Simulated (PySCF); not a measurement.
**Structure from NMR data**

Molecular formula: C$_{5}$H$_{9}$BO$_{2}$S. Simulated spectra:

¹H NMR (400 MHz, computed): δ 4.85 (m, 1H), 4.36 (br, 1H), 4.24 (m, 1H), 4.11 (m, 1H), 3.18 (s, 3H), 2.23 (m, 1H), 1.64 (m, 1H).

¹³C{¹H} NMR (computed): δ 272.7 (C), 88.9 (CH), 66.1 (CH2), 42.3 (CH3), 41.5 (CH2).

Theory: PBE0-D3(BJ)/def2-SVP structure, shielding tensors at PBE/pcSseg-1 (GIAO), in PySCF 2.14 (non-relativistic Hamiltonian, averaged over atoms made equivalent by symmetry, fast rotation or ring inversion, single conformer, no solvent model).

Chemical shifts δ = σref − σ; ¹H, ¹³C against TMS, all at this level.

What is the structure?

## Answers


1. 5 carbon signals for 5 carbons: no two carbons are equivalent.
2. Carbon types of the structure: 1 × C, 1 × CH, 2 × CH2, 1 × CH3, leaving 1 H on heteroatoms.
3. δC 272.7: thiocarbonyl carbon; the small n→π* gap of C=S deshields it strongly.
4. δC 88.9: sp3 CH bonded to O; the inductive effect lowers its shielding.
5. δC 66.1: sp3 CH2 bonded to O; the inductive effect lowers its shielding.
6. δC 42.3: methyl carbon; saturated and bonded to C and H only.
7. δC 41.5: sp3 CH2 in a ring; aliphatic region, no heteroatom directly attached.
8. δH 4.85: hydrogen on an sp3 CH bonded to O; its carbon carries O, which withdraws density.
9. δH 4.24, 4.11: hydrogen on an sp3 CH2 bonded to O; its carbon carries O, an electronegative neighbour.

The compound is SMILES CC(=S)[C@@H]1CCOBO1.

The data come from this structure; uniqueness wasn't tested.

Hydrogens on boron are broadened and split by ¹¹B (spin 3/2, 80 %) and 10B (spin 3). Shifts are as computed. Against solution values, carbons near 30 ppm lie about +2 ppm off and those near 130 ppm about +2 ppm. Of 1211 compounds with measured shifts, 218 miss one by over three times the rms of a fit or turn the order of signals round; such compounds aren't used in these exercises. Multiplicities follow the n + 1 count of equivalent neighbours, as no J values were calculated; m marks all less simple cases, F and P coupling included.

The PBE/pcSseg-1 NMR shielding run behind this (18 atoms in its input) needed 82 s of wall time on one thread of Arm Neoverse N1, with a peak memory of 0.77 GiB. The host was shared with other jobs.
